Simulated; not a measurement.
Neutral fermium, configuration [Rn] 5f12 7s2.

All-electron calculation, scalar-relativistic Kohn-Sham, LDA (Slater exchange, VWN5 correlation), spin-unpolarised, spherical densities, finite nucleus; Fermi nuclear charge, rms radius 5.89 fm (estimated from 0.836 A^(1/3) + 0.57 fm). Program: a radial shooting solver on a logarithmic mesh with Libxc functionals.

Energy parts (hartree):
total: -34676.1726
kinetic: 42350.8487
electron-nucleus: -89257.0038
Hartree: 12763.9977
exchange-correlation: -534.0152

Orbitals (lengths in bohr, moments of r in powers of bohr; r(90%) holds 90 % of the orbital's charge):
\begin{tabular}{lrrrr}
orbital & occ. & eigenvalue (hartree) & <r> & r(90%) \\ \hline
1s & 2 & -5235.193 & 0.01201 & 0.0225 \\
2s & 2 & -1011.687 & 0.05035 & 0.0790 \\
2p & 6 & -813.6834 & 0.04812 & 0.0789 \\
3s & 2 & -262.0257 & 0.1302 & 0.192 \\
3p & 6 & -208.0935 & 0.1364 & 0.204 \\
3d & 10 & -167.0916 & 0.1247 & 0.193 \\
4s & 2 & -69.80149 & 0.2796 & 0.400 \\
4p & 6 & -52.24187 & 0.3049 & 0.440 \\
4d & 10 & -36.63337 & 0.3150 & 0.465 \\
4f & 14 & -20.83505 & 0.3047 & 0.467 \\
5s & 2 & -16.02412 & 0.5664 & 0.798 \\
5p & 6 & -10.36917 & 0.6430 & 0.913 \\
5d & 10 & -5.01887 & 0.7432 & 1.08 \\
6s & 2 & -2.20836 & 1.252 & 1.78 \\
6p & 6 & -0.92484 & 1.611 & 2.35 \\
5f & 12 & -0.19017 & 1.125 & 1.83 \\
7s & 2 & -0.15598 & 3.803 & 5.66 \\
7p & 0 & -0.03275 & 6.176 & 9.40 \\
6d & 0 & -0.02513 & 4.004 & 6.89 \\
\end{tabular}

The highest occupied level is 7s at -4.244 eV. Summed over all electrons, <r^2> = 86.93 bohr^2, which gives a Langevin (diamagnetic) susceptibility term of -68.8 x 10^-6 cm^3/mol. The electron density at the nucleus is 1.362e+07 e/bohr^3 (large components only). The density falls to 0.001 e/bohr^3 at r = 4.99 bohr.

Run on one thread of a shared host, so times are rough (Arm Neoverse V2): 0.19 s of CPU time, 0.19 s wall, 16 iterations on 2440 mesh points.
